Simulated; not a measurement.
Calculated with an electronic-structure code (gas phase, PBE0-D4/def2-TZVP geometries, no zero-point term in ΔE). CBS: MP2 limit from def2 TZ/QZ plus the TZ coupled-cluster correction, frozen cores. DFT in def2-TZVPP. B3LYP here is the variant with VWN-RPA as its local correlation; programs differ in this. HSE06 is defined as in plane-wave codes. For Ge outer-core shells are correlated without core-valence functions, which leaves a few kJ/mol of doubt a bond. Scalar relativity is left out up to krypton. One conformer a species, not always the lowest.

Consider the redistribution: `[NH2][GeH]` + `[CH3][Zn][N]([SiH3])[SiH3]` → `[SiH3][N]([SiH3])[GeH]` + `[CH3][Zn][NH2]`.

Is it downhill or uphill in electronic energy at CCSD(T)/CBS, and by how much? (Estimate.)

Computed: Uphill: ΔE = +28.5 kJ/mol.

What do these levels give: BLYP-D4, B3LYP-D4, r2SCAN0-D4, HSE06-D4, ωB97M-V, PBE, revPBE, MP2/def2-SVP, CCSD(T)/def2-SVP, MP2/def2-TZVPP, SCS-MP2/def2-TZVPP, MP2/CBS(def2)? (Best estimate.)

The calculation gave: BLYP-D4 26.1, B3LYP-D4 29.2, r2SCAN0-D4 35.0, HSE06-D4 30.9, ωB97M-V 30.4, PBE 29.6, revPBE 31.2, MP2/def2-SVP 51.6, CCSD(T)/def2-SVP 52.5, MP2/def2-TZVPP 27.2, SCS-MP2/def2-TZVPP 29.3, MP2/CBS(def2) 25.5 kJ/mol.

Largest T1 diagnostic among the species: 0.015.

Leaving LDA and LC-ωPBE aside and taking each functional with its dispersion term where it has one, the values, not all of them listed here, spread over 9.0 kJ/mol, from BLYP-D4 to B97M-V. The D4 term adds −3.6 kJ/mol with B3LYP and −1.6 kJ/mol with PBE0; it sums over pairs of atoms, weighted by their polarisabilities, and B3LYP, whose exchange is more repulsive, gets the larger term.

Wall-clock times of runs on species here (5 to 14 atoms): HSE06-D4/def2-TZVPP single point, 1.1 s on 2 threads; PBE0-D4/def2-TZVP vibrational analysis (4 runs), 20 s to 2.4 min each on 2 to 4 threads, plus one NVIDIA H100 GPU for one of the runs. They ran on AMD EPYC 7R13 or Arm Neoverse V2 (where recorded). Some hosts and some GPUs were shared, so the times are rough. The program was a development build.
